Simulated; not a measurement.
Values are calculated unless marked as measured or tabulated.
Species: Li2+. Configuration: 1s1. Code: a radial shooting solver on a logarithmic mesh with Libxc functionals. Model: scalar-relativistic Kohn-Sham, r2SCAN, spin-polarised, spherical densities, finite nucleus; open shells are filled with parallel spins first; meta-GGA in the generalised Kohn-Sham scheme; Fermi nuclear charge, rms radius 2.444 fm.

Radial electron density D(r) = 4 pi r^2 rho(r):

| r (bohr) | D(r) (e/bohr) |
|---|---|
| 0.03858 | 0.1286 |
| 0.04491 | 0.1678 |
| 0.05228 | 0.2174 |
| 0.06086 | 0.2798 |
| 0.07085 | 0.3570 |
| 0.08249 | 0.4510 |
| 0.09603 | 0.5632 |
| 0.1118 | 0.6939 |
| 0.1291 | 0.8334 |
| 0.1503 | 0.9936 |
| 0.175 | 1.160 |
| 0.2037 | 1.321 |
| 0.2371 | 1.463 |
| 0.2761 | 1.567 |
| 0.3214 | 1.616 |
| 0.3741 | 1.594 |
| 0.4356 | 1.493 |
| 0.5071 | 1.317 |
| 0.5903 | 1.084 |
| 0.6872 | 0.8234 |
| 0.7936 | 0.5820 |
| 0.9239 | 0.3632 |
| 1.076 | 0.1999 |
| 1.252 | 0.09521 |
| 1.458 | 0.03833 |
| 1.697 | 0.01271 |
| 1.976 | 0.003366 |

D(r) has 1 maximum, at r = 0.332 bohr.

Timing: the run behind this took 0.05 s (wall time) on one thread (processor not recorded).
